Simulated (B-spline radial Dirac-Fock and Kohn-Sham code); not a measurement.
# 6p3/2 photoionisation of Hs near threshold

System: atomic hassium in the configuration [Rn] 5f14 6d6 7s2 (predicted ground configuration). The computed 6p3/2 threshold is 47.90 eV; without correlation, outer thresholds are uncertain by 1 to 2 eV. With an open shell the threshold is an average over the terms of the final ion.

Level of theory: independent-particle photoionisation in a Dirac-Hartree-Slater potential with a Latter tail, all multipoles, thresholds from Dirac-Fock ΔSCF; a radial B-spline solver. Interchannel coupling and autoionising resonances are not included, so magnitudes near threshold are approximate.

Q: How do σ and β run from threshold to 400 eV kinetic energy?

A: The cross section shows no minimum in this range. Its largest value, 4.20 Mb, lies 3 eV above threshold. β ranges from -0.44 (at 204.6 eV) to 1.91.

```tsv
kinetic energy (eV)	σ (Mb)	β
1.5	4.15	0.85
1.9	4.17	0.96
2.3	4.19	1.07
2.9	4.20	1.19
3.7	4.18	1.31
4.6	4.13	1.42
5.7	4.04	1.53
7.2	3.89	1.63
9.0	3.68	1.72
11.2	3.39	1.80
14.0	3.03	1.86
17.5	2.60	1.90
21.9	2.12	1.91
27.4	1.67	1.88
34.2	1.25	1.78
42.8	0.892	1.60
53.5	0.619	1.34
66.9	0.427	1.00
83.7	0.299	0.59
104.7	0.216	0.19
130.9	0.160	-0.14
163.6	0.122	-0.35
204.6	0.0950	-0.44
255.8	0.0748	-0.40
319.9	0.0588	-0.28
400.0	0.0459	-0.11
```
